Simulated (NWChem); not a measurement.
```
                       SMILES   formula  geometry optimised at
-  --------------------------  --------  ---------------------
A                      [TeH]I      HTeI    PBE-D3(BJ)/def2-SVP
B            [F][In]([Br])[F]    InBrF2          PBE0/def2-SVP
C  [NH2][Mo]([NH2])(=[O])=[O]  MoN2H4O2          PBE0/def2-SVP
D           [SnH2]([NH2])[Cl]   SnNH4Cl          PBE0/def2-SVP
```

Rank by dipole moment, lowest first, as NWChem gives it at PBE0/3-21G, non-relativistic. Flexible species stand in one conformer each, which need not be the lowest.

B (0.30 D), A (1.46 D), D (2.67 D), C (4.04 D)
